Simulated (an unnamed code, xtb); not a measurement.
One start relaxed at several levels (xtb for GFN2-xTB, else the unnamed code in def2-TZVP; correlated levels with the program's default frozen cores; the unnamed code runs restricted): ZnH2 (intended: SMILES [ZnH2]), bond Zn1-H2 stretched by 0.9 A.

```xyz
3

Zn    -0.2822     0.0008     0.1001
H      1.9788    -0.0052    -0.7018
H     -1.6968     0.0046     0.6017
```
Charge 0, spin multiplicity 1.

Bonds are judged by distance (1.2 times the sum of covalent radii, 1.32 for bridging hydrogen, 1.5 where pieces are held stiffly; atoms across a flat four-ring of two O, N, S or halogen bridges, and doubly bridged s-block atoms, are not joined).

```tsv
level	first stationary point	lowering from it (kcal/mol)	final structure	point group	Zn–H bonds (Å)	lowest mode (cm⁻¹)	rough cost (core-s, shared machine)
GFN2-xTB	minimum	0.0	same bonds	D∞h	1.499	405	-
HF	minimum	0.0	same bonds	D∞h	1.576 to 1.577	613	10
MP2	minimum	0.0	same bonds	D∞h	1.520	633	20
CCSD(T)	minimum	0.0	same bonds	D∞h	1.542	587	100
```

MP2, CCSD(T): Frozen core orbitals: 5, fewer than the noble-gas cores hold.
